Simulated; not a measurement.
The xenon ion Xe10+, 44 electrons, occupied as [Ar] 3d10 4s2 4p4 4d8 4f2 (not the ground configuration). All-electron calculation, scalar-relativistic Kohn-Sham, OLYP, spin-polarised, spherical densities, finite nucleus; open shells are filled with parallel spins first (spin-orbit coupling, left out, can overturn this in heavy ions); Fermi nuclear charge, rms radius 4.7859 fm. Program: a radial shooting solver on a logarithmic mesh with Libxc functionals.

X-ray form factor f0, the Fourier transform of the density (f0(0) = 44):

sin(theta)/lambda (1/angstrom),f0 (electrons)
0.05,43.752
0.1,43.024
0.15,41.866
0.2,40.351
0.25,38.570
0.3,36.616
0.4,32.542
0.5,28.699
0.6,25.402
0.8,20.637
1,17.607
1.25,14.815
1.5,12.369
2,8.481

Timing: the calculation behind this took 0.2 s on one thread (processor not recorded).
